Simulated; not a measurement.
Reaction (substitution at a C–O bond): `BOCN` + `N=C[SiH3]` → `NC/N=C/[SiH3]` + `BO`

Program: an electronic-structure code. Geometries: PBE0-D4/def2-TZVP. ΔE: electronic, gas phase. CCSD(T)/CBS is the MP2 limit (def2-TZVPP, def2-QZVPP) plus CCSD(T) − MP2 in def2-TZVPP, frozen cores. This one scheme is used for every species. Functionals use def2-TZVPP. Each species was taken in one conformer, which may not be the lowest.

| species | PBE0 energy (Eh) |
| --- | --- |
| `BOCN` | -196.41309 |
| `N=C[SiH3]` | -385.12463 |
| `NC/N=C/[SiH3]` | -479.71287 |
| `BO` | -101.82824 |

Question: Work out ΔE.

Answer: ΔE = (-479.71287) + (-101.82824) − (-196.41309) − (-385.12463) = -0.00339 Eh = -8.9 kJ/mol. CCSD(T)/CBS gives -11.7 kJ/mol.

Largest T1 diagnostic among the species: 0.014.

In def2-TZVPP, CCSD(T) changes the Hartree–Fock value by −5.4 kJ/mol (the triples alone add −0.5 kJ/mol) and MP2 changes it by −11.1 kJ/mol.

Wall times of runs on species here: CCSD(T)/def2-TZVPP single point (4 runs), 2.5 s to 3.6 min each. They ran on 2 to 4 threads of Arm Neoverse V1 or Arm Neoverse V2 (where recorded). Some shared hosts; development build.
